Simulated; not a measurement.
Consider the formal exchange of groups at a Te–C bond: `C=C[Te][SiH3]` + `C=N` → `N=C[Te][SiH3]` + `C=C`.

Isolated molecules relaxed with PBE0-D4/def2-TZVP; ΔE leaves out vibrations. CCSD(T)/CBS adds triple-zeta CCSD(T) − MP2 to the extrapolated MP2 energy (def2 sets, frozen cores). This one scheme is used for every species. Functionals use def2-TZVPP. B3LYP here is the variant with VWN-RPA as its local correlation; programs differ in this. Elements past krypton have def2 core potentials. For Te outer-core shells are correlated without core-valence functions, which leaves a few kJ/mol of doubt a bond. Each species was taken in one conformer, which may not be the lowest.

```csv
species,B3LYP-D4 energy (Eh)
`C=C[Te][SiH3]`,-637.48828
`C=N`,-94.67558
`N=C[Te][SiH3]`,-653.54255
`C=C`,-78.62841
```

(1) Work out ΔE.

Largest T1 diagnostic among the species: 0.014.

Answers

(1) ΔE = (-653.54255) + (-78.62841) − (-637.48828) − (-94.67558) = -0.00710 Eh = -18.6 kJ/mol. CCSD(T)/CBS gives -11.9 kJ/mol.

In def2-TZVPP, CCSD(T) changes the Hartree–Fock value by −8.8 kJ/mol (the triples alone add −3.0 kJ/mol) and MP2 changes it by −8.1 kJ/mol. From PBE to PBE0 (25 % exact exchange), in def2-TZVPP and without D4, ΔE moves by +7.5 kJ/mol.

Wall times of runs on species here (5 to 10 atoms): PBE0-D4/def2-TZVPP single point (4 runs), 0.5 to 2 s each; CCSD(T)/def2-TZVPP single point (4 runs), 2.5 to 88 s each. They ran on 2 to 4 threads of AMD EPYC 7R13 or Arm Neoverse V2 (where recorded). Some hosts were shared, so the times are rough. The program was a development build.
